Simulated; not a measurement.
Reaction (ligand exchange at a B–C bond): `BC(F)[SiH2]F` + `NCS` → `BNCS` + `FC[SiH2]F`

Program: an electronic-structure code. Geometries: PBE0-D4/def2-TZVP. ΔE: electronic, gas phase. CCSD(T)/CBS adds triple-zeta CCSD(T) − MP2 to the extrapolated MP2 energy (def2 sets, frozen cores). Functionals use def2-TZVPP. HSE06 is defined as in plane-wave codes. One conformer a species, not always the lowest.

```csv
level,ΔE (kJ/mol)
PBE0-D4,-138.2
HSE06,-138.8
HF/def2-QZVPP,-143.0
HF/CBS(def2),-143.0
```

Question: What does CCSD(T)/CBS give? (Best estimate.)

Answer: the program gave: -140.6 kJ/mol. The listed levels differ from it by 2.4, 1.8, -2.4, -2.4 kJ/mol.

Largest T1 diagnostic among the species: 0.013.

Leaving LDA and LC-ωPBE aside and taking each functional with its dispersion term where it has one, the values, not all of them listed here, spread over 9.8 kJ/mol, from CAM-B3LYP-D4 to B97M-V. LDA lies −4.2 kJ/mol from PBE without D4. At CCSD(T), def2-SVP lies −16.6 kJ/mol from the extrapolated value and def2-TZVPP −2.7 kJ/mol.

CCSD(T)/CBS has its own doubt, a few kJ/mol and more with outer-core shells, so smaller differences from it don't rank the levels.

Wall times of runs on species here (8 to 10 atoms): LC-wPBE/def2-TZVPP single point (4 runs), 1.3 to 3.1 s each; PBE0-D4/def2-TZVP vibrational analysis (4 runs), 53 s to 2.9 min each. They ran on 2 to 4 threads of various Arm Neoverse and Intel Xeon processors (where recorded). Some hosts were shared, and the program was a development build.
